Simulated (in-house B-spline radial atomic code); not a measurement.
# KLI/ALDAx excitations of Lr⁺

Method: KLI/ALDAx. Computed with an all-electron radial atomic-structure program (B-spline basis): linear response of the closed shell [Rn] 5f14 7s2 with the adiabatic LDA exchange kernel on the exchange-only KLI potential; scalar-relativistic (spin-free one-electron X2C), finite nucleus, no spin-orbit coupling, no double excitations, S, P, D and F terms only; shells from n = 5 respond. Only terms of natural parity with L up to 3 were computed.

Spin-orbit coupling is strong here, so these LS terms don't match observed levels.

Command:
```bash
python run_td.py task.json out
```
Settings (radii: box in bohr, nucleus in fm):
```
Z                        103
electrons                102
configuration            [Rn] 5f14 7s2
hamiltonian              x2c
method                   kli
box_radius               41.61
rms_radius               5.94651
intervals                107
```

Time taken, with all properties: 7.7 s on 1 thread of Arm Neoverse N1 (shared host).

The lowest states, in the order of their Tamm-Dancoff energies; the method's threshold (minus the highest occupied level) is 13.232 eV. Labels give the largest channel, * marks a mixed state, and oscillator strengths are full-response dipole values. Semilocal kernels can invert the small singlet-triplet splittings of Rydberg terms. Energies in eV:

```json
{"state": "7s → 6d 3D", "full response": "2.628", "Tamm-Dancoff": "2.774", "oscillator strength": "-"}
{"state": "7s → 7p 3P", "full response": "?", "Tamm-Dancoff": "?", "oscillator strength": "-"}
{"state": "7s → 6d 1D", "full response": "4.060", "Tamm-Dancoff": "4.119", "oscillator strength": "-"}
{"state": "7s → 7p 1P", "full response": "5.613", "Tamm-Dancoff": "5.752", "oscillator strength": "2.03"}
{"state": "7s → 8s 3S", "full response": "7.173", "Tamm-Dancoff": "7.187", "oscillator strength": "-"}
{"state": "7s → 8s 1S", "full response": "7.689", "Tamm-Dancoff": "7.707", "oscillator strength": "-"}
{"state": "7s → 7d 3D", "full response": "8.489", "Tamm-Dancoff": "8.497", "oscillator strength": "-"}
{"state": "7s → 7d 1D", "full response": "8.612", "Tamm-Dancoff": "8.616", "oscillator strength": "-"}
{"state": "7s → 8p 3P", "full response": "8.793", "Tamm-Dancoff": "8.805", "oscillator strength": "-"}
{"state": "7s → 8p 1P", "full response": "9.083", "Tamm-Dancoff": "9.109", "oscillator strength": "0.0956"}
{"state": "7s → 6f 3F", "full response": "9.517", "Tamm-Dancoff": "9.528", "oscillator strength": "-"}
{"state": "7s → 6f 1F", "full response": "9.644", "Tamm-Dancoff": "9.646", "oscillator strength": "-"}
{"state": "7s → 9s 3S", "full response": "9.886", "Tamm-Dancoff": "9.890", "oscillator strength": "-"}
{"state": "7s → 9s 1S", "full response": "10.051", "Tamm-Dancoff": "10.057", "oscillator strength": "-"}
{"state": "7s → 8d 3D", "full response": "?", "Tamm-Dancoff": "?", "oscillator strength": "-"}
{"state": "7s → 8d 1D", "full response": "10.509", "Tamm-Dancoff": "10.510", "oscillator strength": "-"}
{"state": "7s → 9p 3P", "full response": "10.582", "Tamm-Dancoff": "10.587", "oscillator strength": "-"}
```

(1) Where does 7s → 8d 3D lie?

(2) Where does 7s → 7p 3P lie?

(3) How large is the singlet-triplet splitting of 7s → 6d (D terms) in Tamm-Dancoff?

(4) What polarisabilities and dispersion coefficient does the method give?

Results:

(1) At 10.462 eV in full response, 10.465 eV in Tamm-Dancoff.

(2) At 3.888 eV in full response, 4.004 eV in Tamm-Dancoff.

(3) 1.34 eV, from the unrounded values.

(4) Dipole 55.37 bohr³, quadrupole 800.9 bohr⁵, C6 584.6 hartree·bohr⁶ for two such species.
